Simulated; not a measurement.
Values are calculated unless marked as measured or tabulated.
All-electron atom: Ta+ in [Xe] 4f14 5d3 6s(up 1, down 0) (the NIST ground configuration).

Level of theory: scalar-relativistic Kohn-Sham, r2SCAN, spin-polarised, spherical densities, finite nucleus; open shells are filled with parallel spins first (spin-orbit coupling, left out, can overturn this in heavy ions); meta-GGA in the generalised Kohn-Sham scheme; Fermi nuclear charge, rms radius 5.3507 fm (a radial shooting solver on a logarithmic mesh with Libxc functionals).

Energy parts (eV):
| part | energy |
|---|---|
| total | -424599.59 |
| kinetic | 466393.33 |
| electron-nucleus | -1048052.56 |
| Hartree | 165646.21 |
| exchange-correlation | -8586.57 |

Orbitals (lengths in bohr, moments of r in powers of bohr; r(90%) holds 90 % of the orbital's charge):
orbital  occ.  eigenvalue (eV)  r(90%)   <1/r>
1s down     1        -67444.41  0.0340   85.40
1s up       1        -67444.41  0.0340   85.40
2s up       1        -11619.03   0.122   19.97
2s down     1        -11618.85   0.122   19.97
2p up       3        -10181.00   0.115   18.15
2p down     3        -10180.86   0.115   18.15
3s down     1        -2676.717   0.300   7.404
3s up       1        -2676.710   0.300   7.404
3p up       3        -2246.937   0.306   6.845
3p down     3        -2246.931   0.306   6.844
3d up       5        -1744.522   0.288   6.462
3d down     5        -1744.441   0.288   6.462
4s up       1        -556.7890   0.658   3.130
4s down     1        -556.6768   0.659   3.129
4p up       3        -415.1815   0.708   2.849
4p down     3        -415.0848   0.708   2.849
4d up       5        -232.9715   0.785   2.530
4d down     5        -232.8463   0.784   2.530
5s up       1         -82.3253    1.60   1.201
5s down     1         -81.0409    1.58   1.212
5p up       3         -48.4468    1.91   1.004
5p down     3         -46.5002    1.87   1.022
4f up       7         -32.0531    1.08   1.998
4f down     7         -31.7059    1.06   2.009
6s up       1         -12.6854    4.33  0.4231
5d up       3         -11.5099    3.29  0.6260
5d down     0          -7.9464    3.33  0.6435

The highest occupied level is 5d up at -11.510 eV. The density falls to 0.001 e/bohr^3 at r = 4.33 bohr.

Run on one thread of a shared host, so times are rough (Arm Neoverse N1): 0.35 s of CPU time, 0.35 s wall, 12 iterations on 2360 mesh points.
